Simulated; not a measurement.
Consider the formal exchange of groups at the Se–Ga bond: `[F][Ga]([SH])[SeH]` + `C=CCN` → `C=C([SeH])CN` + `[F][GaH][SH]`.

Computed with an electronic-structure code on PBE0-D4/def2-TZVP structures; ΔE is electronic, products minus reactants. CCSD(T)/CBS is the MP2 limit (def2-TZVPP, def2-QZVPP) plus CCSD(T) − MP2 in def2-TZVPP, frozen cores. DFT in def2-TZVPP. B3LYP here is the variant with VWN-RPA as its local correlation; programs differ in this. For Ga, Se outer-core shells are correlated without core-valence functions, which leaves a few kJ/mol of doubt a bond. Scalar relativity is left out up to krypton. One conformer a species, not always the lowest.

`[F][Ga]([SH])[SeH]`:

Cartesian coordinates in Å:
```
F 1.526 -1.197 -0.922
Ga 0.225 -0.205 -0.297
S 0.241 0.161 1.857
Se -1.297 0.557 -1.849
H 1.359 -0.571 2.012
H -2.055 1.255 -0.801
```

`C=CCN`:

```xyz
11

C    -0.856   -1.307   -1.012
C    -0.339   -0.726    0.060
C    -0.037    0.731    0.182
N     1.363    0.942    0.541
H    -1.073   -2.368   -1.035
H    -1.080   -0.739   -1.909
H    -0.122   -1.330    0.940
H    -0.741    1.170    0.909
H    -0.226    1.220   -0.777
H     1.541    1.928    0.685
H     1.572    0.478    1.417
```

`C=C([SeH])CN`:

Cartesian coordinates in Å:
```
C 0.916 -0.370 -1.664
C 0.228 -0.547 -0.542
Se 0.181 -2.241 0.329
C -0.614 0.536 0.070
N -0.343 0.702 1.487
H 1.510 -1.157 -2.113
H 0.890 0.587 -2.175
H -0.195 -1.624 1.611
H -0.460 1.448 -0.524
H -1.667 0.254 -0.032
H 0.576 1.100 1.636
H -1.023 1.313 1.918
```

`[F][GaH][SH]`:

Cartesian coordinates in Å:
```
F -0.037 -1.659 -0.629
Ga -0.015 -0.357 0.548
S 0.047 1.625 -0.365
H -0.042 -0.716 2.052
H 0.048 1.107 -1.606
```

| level | ΔE (kJ/mol) | difference from CCSD(T)/CBS |
| --- | --- | --- |
| PBE-D4 | 112.3 | -12.0 |
| r2SCAN-D4 | 119.2 | -5.1 |
| PBE0-D4 | 120.3 | -4.0 |
| B3LYP-D4 | 121.1 | -3.2 |
| ωB97X-V | 120.2 | -4.1 |
| ωB97M-V | 120.5 | -3.8 |
| B2PLYP | 124.8 | 0.5 |
| PBE | 116.2 | -8.1 |
| r2SCAN | 120.2 | -4.1 |
| PBE0 | 123.5 | -0.8 |
| B3LYP | 127.5 | 3.2 |
| HF/def2-TZVPP | 147.9 | 23.6 |
| MP2/def2-TZVPP | 117.5 | -6.8 |
| SCS-MP2/def2-TZVPP | 120.6 | -3.7 |
| CCSD/def2-TZVPP | 126.1 | 1.8 |
| CCSD(T)/def2-TZVPP | 121.6 | -2.7 |
| HF/def2-QZVPP | 147.1 | 22.8 |
| MP2/def2-QZVPP | 118.8 | -5.5 |
| SCS-MP2/def2-QZVPP | 121.7 | -2.6 |
| HF/CBS(def2) | 147.0 | 22.7 |
| MP2/CBS(def2) | 120.2 | -4.1 |
| CCSD/CBS(def2) | 128.8 | 4.5 |
| CCSD(T)/CBS | 124.3 | 0 |

Largest T1 diagnostic among the species: 0.014.

In def2-TZVPP, CCSD(T) changes the Hartree–Fock value by −26.2 kJ/mol (the triples alone add −4.4 kJ/mol) and MP2 changes it by −30.4 kJ/mol. The D4 term adds −6.4 kJ/mol with B3LYP and −3.2 kJ/mol with PBE0; it sums over pairs of atoms, weighted by their polarisabilities, and B3LYP, whose exchange is more repulsive, gets the larger term. From PBE to PBE0 (25 % exact exchange), in def2-TZVPP and without D4, ΔE moves by +7.3 kJ/mol.

CCSD(T)/CBS has its own doubt, a few kJ/mol and more with outer-core shells, so smaller differences from it don't rank the levels.

Wall times of runs on species here (5 to 12 atoms): PBE-D4/def2-TZVPP single point (4 runs), 2 to 3.7 s each on 2 to 4 threads; B3LYP-D4/def2-TZVPP single point (4 runs), 3.2 to 7.5 s each on 2 to 4 threads; B97M-V/def2-TZVPP single point (3 runs), 6 to 8.5 s each on 2 threads; CCSD(T)/def2-QZVPP single point (2 runs), 14 to 17 s each on one NVIDIA H100 GPU, with 2 threads; MP2/def2-QZVPP single point (2 runs), 16 to 46 s each on 2 to 4 threads; PBE0-D4/def2-TZVP vibrational analysis (3 runs), 31 to 86 s each on 2 threads, plus one NVIDIA H100 GPU for one of the runs. They ran on AMD EPYC 7R13 or Arm Neoverse V1 (where recorded). Some hosts and some GPUs were shared, and the program was a development build.
